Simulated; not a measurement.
All-electron atom: N V in [He] 2s1 (the NIST ground configuration). Calculated with a radial shooting solver on a logarithmic mesh with Libxc functionals: non-relativistic Kohn-Sham, exchange-only r2SCAN, spin-polarised, spherical densities, point nucleus; open shells are filled with parallel spins first; meta-GGA in the generalised Kohn-Sham scheme.

Normalised radial functions P(r) = r R(r), r in bohr:

r	1s up	1s down	2s up
0.008781	0.2917	0.2911	0.0840
0.01181	0.3839	0.3831	0.1105
0.01575	0.4982	0.4971	0.1433
0.02117	0.6449	0.6436	0.1853
0.02846	0.8240	0.8224	0.2364
0.03827	1.0348	1.0328	0.2958
0.05145	1.2697	1.2672	0.3604
0.06917	1.5102	1.5074	0.4232
0.093	1.7236	1.7208	0.4707
0.125	1.8624	1.8599	0.4822
0.1681	1.8715	1.8700	0.4298
0.226	1.7085	1.7086	0.2845
0.3015	1.3841	1.3861	0.0388
0.4053	0.9442	0.9474	-0.3072
0.5449	0.5153	0.5179	-0.6875
0.7326	0.2136	0.2102	-0.9693
0.985	0.0622	0.0574	-1.0205
1.324	0.0108	0.0093	-0.7980
1.78	0.0009	0.0007	-0.4377
2.394	0.0000	0.0000	-0.1535
3.218	0.0000	0.0000	-0.0303

1s up: eigenvalue -483.93 eV, 0 radial nodes, <r> = 0.228 bohr, 90 % of the charge inside 0.407 bohr. 1s down: eigenvalue -482.69 eV, 0 radial nodes, <r> = 0.228 bohr, 90 % of the charge inside 0.407 bohr. 2s up: eigenvalue -89.729 eV, 1 radial node at r = 0.313 bohr, <r> = 1.05 bohr, 90 % of the charge inside 1.61 bohr.

The calculation behind this needed 0.04 s of wall time on one thread (processor not recorded).
